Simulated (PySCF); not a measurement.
PySCF input (MN15/def2-TZVPD):

```python
from pyscf import gto, scf, dft

mol = gto.M(
    atom='''
    Si   -1.18570912    0.14764476   -0.01563206
    Si    1.00481334   -0.04033968    0.00841917
    H    -1.32550406   -1.38275470    0.07066875
    H     1.90470915   -1.24441151    0.08247083
    H     1.95333576    1.12489513   -0.05215915
    ''',
    basis='def2-tzvpd',
    charge=-1,
    spin=0,
    verbose=4,
)

mf = dft.RKS(mol, xc='mn15').density_fit(auxbasis='def2-universal-jkfit')
mf.grids.level = 4
mf.conv_tol = 1e-9
mf.max_cycle = 100
mf.max_memory = 1500
mf.kernel()
if not mf.converged:
    mf = mf.newton()
    mf.kernel(mf.make_rdm1())
mf.analyze()
```

End of the output:

```
Extra cycle  E= -580.551467837891  delta_E= -3.32e-11  |g|= 4.55e-06  |ddm|= 7.41e-05
converged SCF energy = -580.551467837891
**** SCF Summaries ****
Total Energy =                        -580.551467837891209
Nuclear Repulsion Energy =              69.542086522758993
One-electron Energy =                 -949.086977141786747
Two-electron Energy =                  298.993422781136644
Two-electron Coulomb Energy =          341.813299495698971
DFT Exchange-Correlation Energy =      -42.819876714562319
HOMO-LUMO gap [eV] =                     4.625375154092040
**** MO energy ****
MO #1   energy= -65.0494569892565  occ= 2
MO #2   energy= -65.0372016529712  occ= 2
MO #3   energy= -4.94773442053955  occ= 2
MO #4   energy= -4.93278431892885  occ= 2
MO #5   energy= -3.47048528958982  occ= 2
MO #6   energy= -3.46978590758076  occ= 2
MO #7   energy= -3.46678701598753  occ= 2
MO #8   energy= -3.45684495325913  occ= 2
MO #9   energy= -3.45386919883265  occ= 2
MO #10  energy= -3.45102383780846  occ= 2
MO #11  energy= -0.377250084120398 occ= 2
MO #12  energy= -0.289821695594922 occ= 2
MO #13  energy= -0.20045339473074  occ= 2
MO #14  energy= -0.134901623464863 occ= 2
MO #15  energy= -0.0645735309023525 occ= 2
MO #16  energy= -0.032093450949386 occ= 2
MO #17  energy= 0.137885952183275  occ= 0
MO #18  energy= 0.173109886627538  occ= 0
MO #19  energy= 0.181185779865762  occ= 0
MO #20  energy= 0.203709725093963  occ= 0
MO #21  energy= 0.230827044556321  occ= 0
MO #22  energy= 0.237056310734707  occ= 0
MO #23  energy= 0.239598410695814  occ= 0
MO #24  energy= 0.252826732180674  occ= 0
MO #25  energy= 0.258510453393326  occ= 0
MO #26  energy= 0.269783500316078  occ= 0
MO #27  energy= 0.278886925730412  occ= 0
MO #28  energy= 0.280611421055538  occ= 0
MO #29  energy= 0.295118285611125  occ= 0
MO #30  energy= 0.306766147061932  occ= 0
MO #31  energy= 0.329543416095376  occ= 0
MO #32  energy= 0.350853448034316  occ= 0
MO #33  energy= 0.368226682275385  occ= 0
MO #34  energy= 0.374786014190219  occ= 0
MO #35  energy= 0.39064483552      occ= 0
MO #36  energy= 0.417711317999667  occ= 0
MO #37  energy= 0.426348978135087  occ= 0
MO #38  energy= 0.435653450852929  occ= 0
MO #39  energy= 0.45014378394697   occ= 0
MO #40  energy= 0.46055073156489   occ= 0
MO #41  energy= 0.46672451932358   occ= 0
MO #42  energy= 0.470442020671365  occ= 0
MO #43  energy= 0.493719137139995  occ= 0
MO #44  energy= 0.499859514520922  occ= 0
MO #45  energy= 0.514971562807304  occ= 0
MO #46  energy= 0.517286206612891  occ= 0
MO #47  energy= 0.543034518189134  occ= 0
MO #48  energy= 0.55199957521722   occ= 0
MO #49  energy= 0.552391545521326  occ= 0
MO #50  energy= 0.586229115234917  occ= 0
MO #51  energy= 0.594806127009298  occ= 0
MO #52  energy= 0.598749789009597  occ= 0
MO #53  energy= 0.647620648533438  occ= 0
MO #54  energy= 0.668469067843576  occ= 0
MO #55  energy= 0.672641858055522  occ= 0
MO #56  energy= 0.678090993193355  occ= 0
MO #57  energy= 0.714246601940761  occ= 0
MO #58  energy= 0.729982980083445  occ= 0
MO #59  energy= 0.792203115065348  occ= 0
MO #60  energy= 0.833660247455859  occ= 0
MO #61  energy= 0.847963576124094  occ= 0
MO #62  energy= 0.905761459670696  occ= 0
MO #63  energy= 0.949981428935009  occ= 0
MO #64  energy= 1.12561969386172   occ= 0
MO #65  energy= 1.14606915311061   occ= 0
MO #66  energy= 1.14708470202004   occ= 0
MO #67  energy= 1.16379037746364   occ= 0
MO #68  energy= 1.19547300827985   occ= 0
MO #69  energy= 1.21733585739629   occ= 0
MO #70  energy= 1.23543215575517   occ= 0
MO #71  energy= 1.26282947918398   occ= 0
MO #72  energy= 1.27069474747046   occ= 0
MO #73  energy= 1.27777248833265   occ= 0
MO #74  energy= 1.29261657082288   occ= 0
MO #75  energy= 1.29892306734805   occ= 0
MO #76  energy= 1.32082592268354   occ= 0
MO #77  energy= 1.35343338757647   occ= 0
MO #78  energy= 1.36826901508812   occ= 0
MO #79  energy= 1.38043721798156   occ= 0
MO #80  energy= 1.39584465813368   occ= 0
MO #81  energy= 1.40157859110599   occ= 0
MO #82  energy= 1.41012511568952   occ= 0
MO #83  energy= 1.43231034194462   occ= 0
MO #84  energy= 1.47575074924634   occ= 0
MO #85  energy= 1.50355809810771   occ= 0
MO #86  energy= 1.52691343407467   occ= 0
MO #87  energy= 1.58043827064875   occ= 0
MO #88  energy= 1.65807733048703   occ= 0
MO #89  energy= 1.68947400705931   occ= 0
MO #90  energy= 1.74364932169251   occ= 0
MO #91  energy= 1.81902358253061   occ= 0
MO #92  energy= 1.97249129287331   occ= 0
MO #93  energy= 2.00638439401699   occ= 0
MO #94  energy= 2.01708832016346   occ= 0
MO #95  energy= 2.07085587950687   occ= 0
MO #96  energy= 2.07731531527013   occ= 0
MO #97  energy= 2.1394270751281    occ= 0
MO #98  energy= 2.14120897299977   occ= 0
MO #99  energy= 2.30500819910126   occ= 0
MO #100 energy= 2.54648515871351   occ= 0
MO #101 energy= 2.62621046028697   occ= 0
MO #102 energy= 2.65228918537899   occ= 0
MO #103 energy= 2.83735756918178   occ= 0
MO #104 energy= 2.96861327982735   occ= 0
MO #105 energy= 3.00088999284665   occ= 0
MO #106 energy= 6.00311255372196   occ= 0
MO #107 energy= 6.14205579526743   occ= 0
MO #108 energy= 6.23522435231846   occ= 0
MO #109 energy= 6.23622735053509   occ= 0
MO #110 energy= 6.2855380948741    occ= 0
MO #111 energy= 6.37611257048872   occ= 0
MO #112 energy= 10.1048571608655   occ= 0
MO #113 energy= 10.587552912356    occ= 0
 ** Mulliken pop on meta-lowdin orthogonal AOs  **
 ** Mulliken pop  **
pop of  0 Si 1s           1.99993
pop of  0 Si 2s           1.99840
pop of  0 Si 3s           1.56184
pop of  0 Si 4s           0.01766
pop of  0 Si 5s           0.00262
pop of  0 Si 6s           0.00133
pop of  0 Si 2px          1.99969
pop of  0 Si 2py          1.99969
pop of  0 Si 2pz          1.99968
pop of  0 Si 3px          1.00600
pop of  0 Si 3py          1.02152
pop of  0 Si 3pz          0.80168
pop of  0 Si 4px          0.00612
pop of  0 Si 4py          0.00483
pop of  0 Si 4pz          0.00519
pop of  0 Si 5px          0.00152
pop of  0 Si 5py          0.00187
pop of  0 Si 5pz          0.00135
pop of  0 Si 6px          0.00023
pop of  0 Si 6py          0.00024
pop of  0 Si 6pz          0.00022
pop of  0 Si 3dxy         0.00141
pop of  0 Si 3dyz         0.00059
pop of  0 Si 3dz^2        0.00693
pop of  0 Si 3dxz         0.00561
pop of  0 Si 3dx2-y2      0.01008
pop of  0 Si 4dxy         0.00068
pop of  0 Si 4dyz         0.00001
pop of  0 Si 4dz^2        0.00020
pop of  0 Si 4dxz         0.00002
pop of  0 Si 4dx2-y2      0.00079
pop of  0 Si 5dxy         0.00099
pop of  0 Si 5dyz         0.00003
pop of  0 Si 5dz^2        0.00009
pop of  0 Si 5dxz         0.00019
pop of  0 Si 5dx2-y2      0.00078
pop of  0 Si 4f-3         0.00045
pop of  0 Si 4f-2         0.00000
pop of  0 Si 4f-1         0.00015
pop of  0 Si 4f+0         0.00009
pop of  0 Si 4f+1         0.00028
pop of  0 Si 4f+2         0.00001
pop of  0 Si 4f+3         0.00049
pop of  1 Si 1s           1.99993
pop of  1 Si 2s           1.99839
pop of  1 Si 3s           1.14970
pop of  1 Si 4s           0.00387
pop of  1 Si 5s           0.00194
pop of  1 Si 6s           0.00105
pop of  1 Si 2px          1.99969
pop of  1 Si 2py          1.99969
pop of  1 Si 2pz          1.99969
pop of  1 Si 3px          0.95271
pop of  1 Si 3py          0.80631
pop of  1 Si 3pz          1.16821
pop of  1 Si 4px          0.00463
pop of  1 Si 4py          0.00299
pop of  1 Si 4pz          0.00893
pop of  1 Si 5px          0.00050
pop of  1 Si 5py          0.00149
pop of  1 Si 5pz          0.00144
pop of  1 Si 6px          0.00021
pop of  1 Si 6py          0.00023
pop of  1 Si 6pz          0.00026
pop of  1 Si 3dxy         0.00858
pop of  1 Si 3dyz         0.00005
pop of  1 Si 3dz^2        0.00223
pop of  1 Si 3dxz         0.00200
pop of  1 Si 3dx2-y2      0.00382
pop of  1 Si 4dxy         0.00187
pop of  1 Si 4dyz         0.00002
pop of  1 Si 4dz^2        0.00052
pop of  1 Si 4dxz         0.00013
pop of  1 Si 4dx2-y2      0.00078
pop of  1 Si 5dxy         0.00261
pop of  1 Si 5dyz         0.00000
pop of  1 Si 5dz^2        0.00033
pop of  1 Si 5dxz         0.00002
pop of  1 Si 5dx2-y2      0.00022
pop of  1 Si 4f-3         0.00032
pop of  1 Si 4f-2         0.00001
pop of  1 Si 4f-1         0.00024
pop of  1 Si 4f+0         0.00056
pop of  1 Si 4f+1         0.00065
pop of  1 Si 4f+2         0.00014
pop of  1 Si 4f+3         0.00141
pop of  2 H 1s            1.12277
pop of  2 H 2s            0.00204
pop of  2 H 3s            0.00065
pop of  2 H 2px           0.00045
pop of  2 H 2py           0.00125
pop of  2 H 2pz           0.00098
pop of  2 H 3px           0.00040
pop of  2 H 3py           0.00319
pop of  2 H 3pz           0.00068
pop of  3 H 1s            1.13073
pop of  3 H 2s            0.00120
pop of  3 H 3s            0.00083
pop of  3 H 2px           0.00049
pop of  3 H 2py           0.00120
pop of  3 H 2pz           0.00049
pop of  3 H 3px           0.00121
pop of  3 H 3py           0.00081
pop of  3 H 3pz           0.00050
pop of  4 H 1s            1.13401
pop of  4 H 2s            0.00097
pop of  4 H 3s            0.00055
pop of  4 H 2px           0.00057
pop of  4 H 2py           0.00103
pop of  4 H 2pz           0.00056
pop of  4 H 3px           0.00100
pop of  4 H 3py           0.00108
pop of  4 H 3pz           0.00054
 ** Mulliken atomic charges  **
charge of    0Si =     -0.46145
charge of    1Si =     -0.12834
charge of    2H =     -0.13242
charge of    3H =     -0.13747
charge of    4H =     -0.14031

WARN: System has nonzero charge -1; the dipole moment is origin-dependent.
Location of origin: [0. 0. 0.]

Dipole moment(X, Y, Z, Debye):  1.28278, -0.29344,  0.02453
```
